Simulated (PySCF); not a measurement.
Stepwise substitution at one centre (Ga OCH3-H). All species are isolated molecules in the gas phase. One relaxed conformer stands for each flexible species; it need not be the lowest. Strings in code marks are SMILES.

Computed with PBE-D3(BJ)/def2-TZVP // B3LYP-D3(BJ)/def2-SVP (PySCF). Excitations are Tamm–Dancoff values on a coarser integration grid. The basis has no diffuse functions, so Rydberg states are missing or too high.

```tsv
species	S1 excitation (TDA) (eV)	HOMO (eV)	S1–T1 gap (TDA) (eV)
0 of 3 OCH3 replaced by H	4.62	-6.23	0.26
1 of 3 OCH3 replaced by H	5.20	-6.11	0.65
2 of 3 OCH3 replaced by H (`[GaH2][O]C`)	4.61	-6.40	0.52
```
